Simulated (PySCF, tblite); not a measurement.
Isomers of C4H7FO3Si, one GFN2-xTB conformer each. Single-point energies are computed at PBE0/pcSseg-1 (PySCF, gas phase, no added dispersion term), electronic only.

```
                      SMILES  GFN2-xTB relative energy (kJ/mol)
O=C[C@@H]1O[C@H](F)OC[SiH2]1                              388.5
   C[C@@H](F)[Si@H](C=O)OC=O                              359.8
    O=C(O)[C@@H]1CCO[Si@H]1F                                0.0
```

Conformers: `[O:1]=[CH:2][C@@H:3]1[O:4][C@H:5]([F:6])[O:7][CH2:8][SiH2:9]1` with O1–C2–C3–O4 178°, C2–C3–O4–C5 -79°, C3–O4–C5–F6 64°, O4–C5–O7–C8 70°, C5–O7–C8–Si9 -61°; `[CH3:1][C@@H:2]([F:3])[Si@H:4]([CH:5]=[O:6])[O:7][CH:8]=[O:9]` with C1–C2–Si4–C5 -66°, C2–Si4–C5–O6 67°, C2–Si4–O7–C8 176°, Si4–O7–C8–O9 3°; `[O:1]=[C:2]([OH:3])[C@@H:4]1[CH2:5][CH2:6][O:7][Si@H:8]1[F:9]` with O1–C2–O3–H 0°, O1–C2–C4–C5 16°, C2–C4–C5–C6 -87°, C4–C5–C6–O7 -38°, C5–C6–O7–Si8 29°, C6–O7–Si8–F9 -123°.

Task: What does PBE0/pcSseg-1 give for the same structures?

Result: 
```csv
SMILES,PBE0/pcSseg-1 E (Eh),PBE0/pcSseg-1 (kJ/mol),GFN2-xTB (kJ/mol),point group
O=C(O)[C@@H]1CCO[Si@H]1F,-771.07968,0.0,0.0,C1
C[C@@H](F)[Si@H](C=O)OC=O,-770.96602,298.4,359.8,C1
O=C[C@@H]1O[C@H](F)OC[SiH2]1,-770.91914,421.5,388.5,C1
```

Both levels put the same isomer lowest; measured from each level's own lowest isomer, the values differ by up to 61.4 kJ/mol (C[C@@H](F)[Si@H](C=O)OC=O: 359.8 against 298.4). As drawn, the lowest has an O–H bond, a C(=O)–O unit and an Si–O bond, which the highest lacks.

Task: Which frontier levels, dipoles and rotational constants go with these structures?

Result: 
```tsv
SMILES	HOMO (eV, PBE0/pcSseg-1)	LUMO (eV)	dipole (D)	A, B, C (MHz)
O=C(O)[C@@H]1CCO[Si@H]1F	-8.23	-0.06	1.68	2057, 1198, 896.5
C[C@@H](F)[Si@H](C=O)OC=O	-7.25	-1.80	2.90	1954, 961.9, 754.6
O=C[C@@H]1O[C@H](F)OC[SiH2]1	-7.54	-1.03	2.00	1929, 1344, 1017
```

Task: What happens when harmonic zero-point energies from GFN2-xTB frequencies are added?

Result: 
```json
{"SMILES": "O=C(O)[C@@H]1CCO[Si@H]1F", "ZPE (kJ/mol)": "294.9", "electronic (kJ/mol)": "0.0", "with ZPE (kJ/mol)": "0.0"}
{"SMILES": "C[C@@H](F)[Si@H](C=O)OC=O", "ZPE (kJ/mol)": "277.9", "electronic (kJ/mol)": "298.4", "with ZPE (kJ/mol)": "281.5"}
{"SMILES": "O=C[C@@H]1O[C@H](F)OC[SiH2]1", "ZPE (kJ/mol)": "279.3", "electronic (kJ/mol)": "421.5", "with ZPE (kJ/mol)": "406.0"}
```

The zero-point energies span 17.0 kJ/mol. The order is unchanged.

Wall time of the runs with 16 atoms in the input: PBE0/pcSseg-1 NMR shielding in PySCF (3 runs), 34 to 51 s each. They ran on one thread of various Arm Neoverse processors. The hosts were shared with other jobs, which can slow a run.
